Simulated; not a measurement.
`CN[SiH](N)N` → CH₃NH₂ + `N[Si]N`  (silylene formation by 1,1-elimination)

Gas-phase electronic energies from the program, PBE0-D4/def2-TZVP geometries. CCSD(T)/CBS is the MP2 limit (def2-TZVPP, def2-QZVPP) plus CCSD(T) − MP2 in def2-TZVPP, frozen cores. This one scheme is used for every species. Functionals use def2-TZVPP. One conformer a species, not always the lowest.

`CN[SiH](N)N`:

```xyz
14

C    -0.646   -1.807    0.745
N    -0.178   -0.964   -0.331
Si    0.597    0.551   -0.177
N    -0.246    1.369    1.074
N     0.660    1.134   -1.791
H    -1.608   -2.272    0.502
H    -0.792   -1.199    1.639
H     0.059   -2.608    1.001
H    -0.007   -1.459   -1.192
H     2.017    0.608    0.278
H     0.211    2.093    1.601
H    -1.244    1.505    1.042
H     1.353    1.817   -2.048
H    -0.176    1.232   -2.343
```

CH₃NH₂:

Z-matrix (Å, degrees):
```
C
N 1 1.453
H 1 1.092 2 109.4
H 1 1.100 2 115.4 3 -121.6
H 1 1.092 2 109.4 3 116.8
H 2 1.012 1 110.6 3 62.6
H 2 1.012 1 110.6 3 -179.3
```

`N[Si]N`:

```xyz
7

N     1.041    0.199    0.782
Si   -0.022    1.115   -0.207
N    -1.042   -0.134   -0.794
H     1.783    0.655    1.286
H     1.031   -0.797    0.943
H    -0.994   -1.120   -0.587
H    -1.797    0.082   -1.423
```

```json
{"level": "PBE0-D4", "ΔE (eV)": "2.00"}
{"level": "r2SCAN", "ΔE (eV)": "2.03"}
```

(1) What does CCSD(T)/CBS give? (An estimate is asked.)

Largest T1 diagnostic among the species: 0.013.

## Answers

(1) The program gave: +1.99 eV. The listed levels differ from it by 0.01, 0.04 eV.

From PBE to PBE0 (25 % exact exchange), in def2-TZVPP and without D4, ΔE moves by +0.19 eV. In def2-TZVPP, CCSD(T) changes the Hartree–Fock value by +0.04 eV (the triples alone add +0.01 eV) and MP2 changes it by +0.19 eV.

CCSD(T)/CBS has its own doubt, a few kJ/mol and more with outer-core shells, so smaller differences from it don't rank the levels.

Wall-clock times of runs on species here (7 to 14 atoms): PBE0-D4/def2-TZVPP single point (3 runs), 0.95 to 3.5 s each; PBE0-D4/def2-TZVP relaxation (3 runs), 4.4 to 34 s each; CCSD(T)/def2-TZVPP single point (3 runs), 7 s to 4.9 min each; MP2/def2-QZVPP single point (2 runs), 4.9 to 32 s each; PBE0-D4/def2-TZVP vibrational analysis (2 runs), 25 to 27 s each. They ran on 2 to 4 threads of Arm Neoverse V1 (where recorded). Some hosts were shared, so the times are rough. The program was a development build.
